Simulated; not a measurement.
The numbers below are computed, except where a source is named.
All-electron atom: Es II in [Rn] 5f9 6d2 7s1 (not the ground configuration).

Level of theory: scalar-relativistic Kohn-Sham, r2SCAN, spin-unpolarised, spherical densities, finite nucleus; meta-GGA in the generalised Kohn-Sham scheme; Fermi nuclear charge, rms radius 5.85 fm (estimated from 0.836 A^(1/3) + 0.57 fm) (a radial shooting solver on a logarithmic mesh with Libxc functionals).

Energy parts (eV):
total: -919681.65
kinetic: 1117718.68
electron-nucleus: -2359831.45
Hartree: 337107.11
exchange-correlation: -14675.98

Orbitals (lengths in bohr, moments of r in powers of bohr; <r^-3> diverges for s and p1/2; r(90%) holds 90 % of the orbital's charge):
orbital,occ.,eigenvalue (eV),r(90%),<r^-3>,<r^2>,<r>
1s,2,-139154.0,0.0228,-,0.0002114,0.01220
2s,2,-26833.12,0.0802,-,0.003124,0.05114
2p,6,-21670.06,0.0799,65360,0.002917,0.04873
3s,2,-6960.911,0.194,-,0.02003,0.1321
3p,6,-5547.583,0.207,16360,0.02218,0.1381
3d,10,-4453.797,0.195,1684,0.01862,0.1263
4s,2,-1869.149,0.406,-,0.09096,0.2840
4p,6,-1407.595,0.445,4474,0.1083,0.3089
4d,10,-988.7659,0.471,426.6,0.1173,0.3195
4f,14,-563.2320,0.476,97.90,0.1117,0.3101
5s,2,-442.3234,0.816,-,0.3750,0.5794
5p,6,-295.4002,0.929,1133,0.4808,0.6547
5d,10,-151.9709,1.09,91.71,0.6459,0.7545
5f,9,-20.2934,1.69,11.68,1.381,1.069
6s,2,-73.7928,1.79,-,1.771,1.259
6p,6,-38.0758,2.26,184.6,2.763,1.567
6d,2,-8.7728,4.00,6.454,7.787,2.575
7s,1,-10.8450,4.79,-,12.31,3.315

The highest occupied level is 6d at -8.773 eV. Summed over all electrons, <r^2> = 74.49 bohr^2, which gives a Langevin (diamagnetic) susceptibility term of -59 x 10^-6 cm^3/mol. The electron density at the nucleus is 1.255e+07 e/bohr^3 (large components only). The density falls to 0.001 e/bohr^3 at r = 4.61 bohr.

The run behind this took 0.24 s of wall time on one thread (processor not recorded).
